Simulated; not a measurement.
Nd2+, configuration [Kr] 4d10 4f4 5s2 5p4 6p2 (not the ground configuration). Calculated with a radial shooting solver on a logarithmic mesh with Libxc functionals: scalar-relativistic Kohn-Sham, exchange-only LDA, spin-polarised, spherical densities, finite nucleus; open shells are filled with parallel spins first (spin-orbit coupling, left out, can overturn this in heavy ions); Fermi nuclear charge, rms radius 4.9123 fm.

Unscreened Slater integrals over Kohn-Sham orbitals (eV). They are taken over the spin-up orbitals. Empty in this configuration: 5d.

integral,value
"F0(6p,6p)",6.2658
"F2(6p,6p)",3.4627
"F0(6p,4f)",8.1623
"F2(6p,4f)",1.3860
"G2(6p,4f)",0.38093
"G4(6p,4f)",0.35070
"F0(6p,5p)",7.7837
"F2(6p,5p)",2.1708
"G0(6p,5p)",0.42509
"G2(6p,5p)",0.58806
"F0(6p,5s)",7.9076
"G1(6p,5s)",0.69270
"F0(6p,5d)",7.4107
"F2(6p,5d)",2.8546
"G1(6p,5d)",1.3739
"G3(6p,5d)",1.1511
"F0(4f,4f)",25.129
"F2(4f,4f)",11.675
"F4(4f,4f)",7.2684
"F6(4f,4f)",5.2126
"F0(4f,5p)",17.476
"F2(4f,5p)",6.5848
"G2(4f,5p)",3.8242
"G4(4f,5p)",2.9055
"F0(4f,5s)",19.279
"G3(4f,5s)",4.2135
"F0(4f,5d)",13.527
"F2(4f,5d)",3.9946
"F4(4f,5d)",2.0899
"G1(4f,5d)",2.2109
"G3(4f,5d)",1.7439
"G5(4f,5d)",1.3193
"F0(5p,5p)",14.946
"F2(5p,5p)",8.0975
"F0(5p,5s)",15.872
"G1(5p,5s)",10.686
"F0(5p,5d)",12.353
"F2(5p,5d)",6.0912
"G1(5p,5d)",7.1495
"G3(5p,5d)",4.4498
"F0(5s,5s)",17.054
"F0(5s,5d)",12.803
"G2(5s,5d)",4.6093
"F0(5d,5d)",10.853
"F2(5d,5d)",5.7310
"F4(5d,5d)",3.8247

Derived for the open shells (J is the average intra-shell exchange parameter used in DFT+U). 4f: F4/F2 = 0.623, F6/F2 = 0.446, J = (286 F2 + 195 F4 + 250 F6)/6435 = 0.9417 eV. 5p: J = F2/5 = 1.620 eV. 6p: J = F2/5 = 0.6925 eV.

The run behind this took 0.31 s (wall time) on one thread of Arm Neoverse N1. The host was shared, so the time is rough.
